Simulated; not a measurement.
A set of 12 reactions (group exchange), with CCSD(T)/CBS values in kJ/mol:

```json
{"reaction": "`[F][GeH2][SiH3]` + `OC1(F)C=C1` → `FC1([SiH3])C=C1` + `[OH][GeH2][F]`", "ΔE": "-73.2"}
{"reaction": "`NC[SiH2]O` + `[NH2][GeH3]` → `N[CH2][GeH2][NH2]` + `O[SiH3]`", "ΔE": "15.0"}
{"reaction": "`N#C[SiH2][GaH2]` + `[CH3][GeH2][CH3]` → `[CH3][GeH]([CH3])[C]#N` + `[SiH3][GaH2]`", "ΔE": "1.6"}
{"reaction": "`BOC=C` + `CF` → `C=CCF` + `BO`", "ΔE": "-42.2"}
{"reaction": "`C[NH][Al]([NH2])[OH]` + `CC` → `C[CH2][Al]([NH2])[OH]` + CH₃NH₂", "ΔE": "92.7"}
{"reaction": "`N[SiH2][SiH2][SeH]` + `[SiH3]CS` → `SC[SiH2][SeH]` + `N[SiH2][SiH3]`", "ΔE": "5.4"}
{"reaction": "`[SiH3]/C=C/C[SiH3]` + `FC(F)Cl` → `FC(F)([SiH3])Cl` + `C=CC[SiH3]`", "ΔE": "28.8"}
{"reaction": "`C#CB(C)C` + CH₃SH → `CB(C)CS` + `C#C`", "ΔE": "39.0"}
{"reaction": "`C[C](F)(Cl)[SnH3]` + CH₃NH₂ → `N[CH2][SnH3]` + `CC(F)Cl`", "ΔE": "-7.3"}
{"reaction": "`B/N=C\\Cl` + `C1[SiH2][Se]1` → `BC1[SiH2][Se]1` + `N=CCl`", "ΔE": "75.3"}
{"reaction": "`C[SiH2]B(N)F` + `c1ccncc1` → `Cc1ccccn1` + `NB(F)[SiH3]`", "ΔE": "20.4"}
{"reaction": "`CC#C[SiH3]` + `S[CH2][GeH3]` → `[SiH3][GeH2][CH2]S` + `C#CC`", "ΔE": "19.3"}
```

Program: an electronic-structure code. Geometries: PBE0-D4/def2-TZVP. ΔE: electronic, gas phase. CCSD(T)/CBS adds triple-zeta CCSD(T) − MP2 to the extrapolated MP2 energy (def2 sets, frozen cores). This one scheme is used for every species. Double bonds are as drawn, so ΔE can hold a change between cis and trans. DFT in def2-TZVPP. B3LYP here is the variant with VWN-RPA as its local correlation; programs differ in this. Elements past krypton have def2 core potentials. For Ga, Ge, Se, Sn outer-core shells are correlated without core-valence functions, which leaves a few kJ/mol of doubt a bond. Scalar relativity is left out up to krypton. One conformer a species, not always the lowest. Close contacts that the SMILES don't draw, and that count in the energies: S···B 2.35 Å in `CB(C)CS`.

Question: Give the mean, mean absolute and largest difference (level minus CCSD(T)/CBS, kJ/mol) for: PBE0-D4, B3LYP-D4, ωB97X-V, ωB97M-V, B2PLYP, r2SCAN, B3LYP, HF/def2-TZVPP, MP2/def2-TZVPP, SCS-MP2/def2-TZVPP, CCSD/def2-TZVPP, CCSD(T)/def2-TZVPP, MP2/def2-QZVPP, CCSD/CBS(def2). (Estimate.)

Answer: Computed: 
```csv
level,mean,mean absolute,largest
PBE0-D4,2.7,5.1,20.1
B3LYP-D4,4.0,4.4,16.1
ωB97X-V,1.6,2.8,8.5
ωB97M-V,1.2,2.2,6.4
B2PLYP,3.2,3.8,12.6
r2SCAN,4.0,4.2,14.2
B3LYP,5.5,6.4,20.7
HF/def2-TZVPP,5.3,8.1,29.9
MP2/def2-TZVPP,-0.9,3.4,-11.9
SCS-MP2/def2-TZVPP,0.1,3.8,-11.1
CCSD/def2-TZVPP,0.4,2.2,-4.6
CCSD(T)/def2-TZVPP,-0.2,1.4,-3.8
MP2/def2-QZVPP,-0.7,2.8,-13.0
CCSD/CBS(def2),0.5,1.1,4.3
```

The largest T1 diagnostic in the set is 0.014, for `B/N=C\Cl` (customary mark 0.02).

CCSD(T)/CBS is a level of theory with its own doubt, and the functionals carry their triple-zeta basis error, so these figures describe this set and don't rank the functionals.

Wall-clock times of runs on species here (4 to 15 atoms): PBE0-D4/def2-TZVPP single point (47 runs), 0.35 to 7.5 s each on 2 to 4 threads, plus one NVIDIA H100 GPU for one of the runs; wB97X-V/def2-TZVPP single point (47 runs), 0.85 to 15 s each on 2 to 4 threads, plus one NVIDIA H100 GPU for one of the runs; MP2/def2-QZVPP single point (36 runs), 3.4 to 46 s each on 2 to 4 threads, plus one NVIDIA H100 GPU for 2 of the runs; PBE0-D4/def2-TZVP vibrational analysis (37 runs), 6 s to 4.3 min each on 2 to 4 threads, plus one NVIDIA H100 GPU for one of the runs. They ran on various AMD EPYC, Arm Neoverse and Intel Xeon processors (where recorded). Some hosts and some GPUs were shared, so the times are rough. The program was a development build.
